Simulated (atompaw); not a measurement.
## Tb PAW (atompaw): all-electron and pseudo phase curves

* Element: Tb
* Generator: atompaw 4.2.0.5
* Type: PAW
* Functional: PBE
* Relativity: scalar-relativistic
* Frozen core: [Kr] 4d10
* Valence charge: 19
* Reference configuration: 4f9 5s2 5p6 5d0 6s2 6p0
* Partial waves: 5s (bound): rc 2.40 bohr; 6s (bound): rc 3.00 bohr; 5p (bound): rc 2.00 bohr; 6p (bound, empty): rc 3.00 bohr; 5d (bound, empty): rc 3.00 bohr; 5d channel at 2.15 Ry: rc 3.00 bohr; 4f (bound): rc 1.15 bohr; 4f channel at 0.6 Ry: rc 1.15 bohr
* Local potential: vpsmatchnc scheme with l = 4 at 0 Ry, radius 2.15 bohr
* Core correction: smooth core density matched at 2.00 bohr
* Augmentation charge: besselshape compensation charge, radius 2.60 bohr; PAW radius 3.00 bohr; waves and projectors: custom polynom vanderbiltortho

The phase is arctan(r·u′/u) with u = r·R(r), unwrapped; energies in Ry, scanned from -5 to 5 Ry. A pole is an energy at which the radial function vanishes at the test radius. The pseudo phase is shifted by a multiple of π to meet the all-electron one at the reference energy, and phase errors are pseudo minus all-electron; the curves can meet again beyond the range given. Levels narrower than the energy grid can be missing from the lists of poles.

**Question.** For each channel, where are the poles, and over which energies does the pseudopotential scatter like the atom?

**Answer.**

```csv
channel,radius (bohr),reference energy (Ry),"poles, all-electron","poles, pseudo",unbroken range about the reference energy with phases within 0.05 rad,phase error 1 Ry above the reference energy (rad)
s,3.01,-0.27,"-3.45, 2.18","-3.45, 0.69, 2.59",below 0.2,-0.576
p,3.01,-0.09,"-1.70, 3.44","-1.70, 1.73",below 0.6,-0.270
d,3.01,-0.10,0.64,0.64,the whole range,-0.000
f,3.01,-0.22,"-0.19, 3.32","-0.19, 3.33",the whole range,+0.000
```

Phases in the s channel:

| E (Ry) | all-electron | pseudo |
| --- | --- | --- |
| -5.00 | 1.404 | 1.404 |
| -4.76 | 1.398 | 1.397 |
| -4.52 | 1.391 | 1.390 |
| -4.28 | 1.381 | 1.380 |
| -4.04 | 1.368 | 1.367 |
| -3.80 | 1.340 | 1.339 |
| -3.56 | 1.068 | 1.064 |
| -3.32 | -1.709 | -1.710 |
| -3.08 | -1.753 | -1.754 |
| -2.84 | -1.774 | -1.775 |
| -2.60 | -1.791 | -1.793 |
| -2.36 | -1.809 | -1.811 |
| -2.12 | -1.829 | -1.831 |
| -1.88 | -1.852 | -1.855 |
| -1.64 | -1.881 | -1.883 |
| -1.40 | -1.918 | -1.921 |
| -1.16 | -1.968 | -1.971 |
| -0.92 | -2.039 | -2.042 |
| -0.68 | -2.151 | -2.153 |
| -0.44 | -2.342 | -2.343 |
| -0.20 | -2.707 | -2.707 |
| 0.04 | -3.325 | -3.343 |
| 0.28 | -3.904 | -3.963 |
| 0.52 | -4.226 | -4.357 |
| 0.76 | -4.399 | -5.323 |
| 1.00 | -4.502 | -7.466 |
| 1.24 | -4.570 | -7.623 |
| 1.48 | -4.620 | -7.699 |
| 1.72 | -4.657 | -7.748 |
| 1.96 | -4.688 | -7.785 |
| 2.20 | -4.715 | -7.815 |
| 2.44 | -4.738 | -7.840 |
| 2.68 | -4.760 | -7.862 |
| 2.92 | -4.782 | -7.882 |
| 3.16 | -4.804 | -7.901 |
| 3.40 | -4.827 | -7.920 |
| 3.64 | -4.852 | -7.940 |
| 3.88 | -4.882 | -7.961 |
| 4.12 | -4.918 | -7.985 |
| 4.36 | -4.966 | -8.013 |
| 4.60 | -5.031 | -8.047 |
| 4.84 | -5.131 | -8.093 |

The atompaw run behind this took 22 s on one thread (processor not recorded).
